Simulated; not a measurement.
Consider the ligand exchange at a Cu–C bond: `[Cu][c]1ccccc1` + `CC(C)(C)O` → `CC(C)(C)[O][Cu]` + `c1ccccc1`.

Calculated with an electronic-structure code (gas phase, PBE0-D4/def2-TZVP geometries, no zero-point term in ΔE). CCSD(T)/CBS adds triple-zeta CCSD(T) − MP2 to the extrapolated MP2 energy (def2 sets, frozen cores). Functionals use def2-TZVPP. B3LYP here is the variant with VWN-RPA as its local correlation; programs differ in this. Scalar relativity is left out up to krypton. Each species was taken in one conformer, which may not be the lowest.

(1) Is it downhill or uphill in electronic energy at CCSD(T)/CBS, and by how much? (An estimate is asked.)

(2) What do these levels give: B3LYP-D4, HF/def2-SVP, CCSD/def2-SVP, HF/def2-TZVPP, SCS-MP2/def2-TZVPP, MP2/CBS(def2)? (Estimate.)

Largest T1 diagnostic among the species: 0.029, so the coupled-cluster value is less sure than usual.

## Answers

(1) The calculation gave: Downhill: ΔE = -21.6 kJ/mol.

(2) The program gave: B3LYP-D4 -17.4, HF/def2-SVP -49.3, CCSD/def2-SVP -36.2, HF/def2-TZVPP -45.4, SCS-MP2/def2-TZVPP -14.6, MP2/CBS(def2) -12.5 kJ/mol.

From PBE to PBE0 (25 % exact exchange), in def2-TZVPP and without D4, ΔE moves by −4.8 kJ/mol. In def2-TZVPP, CCSD(T) changes the Hartree–Fock value by +28.9 kJ/mol (the triples alone add +6.6 kJ/mol) and MP2 changes it by +38.0 kJ/mol.

Wall times of runs on species here (12 to 15 atoms): PBE0-D4/def2-TZVPP single point (4 runs), 2.9 to 11 s each on 2 to 4 threads, plus one NVIDIA H100 GPU for 2 of the runs; CCSD(T)/def2-TZVPP single point (2 runs), 3.4 to 17 min each on 4 threads. They ran on AMD EPYC 7R13 or Arm Neoverse V1. The hosts and some GPUs were shared, so the times are rough. The program was a development build.
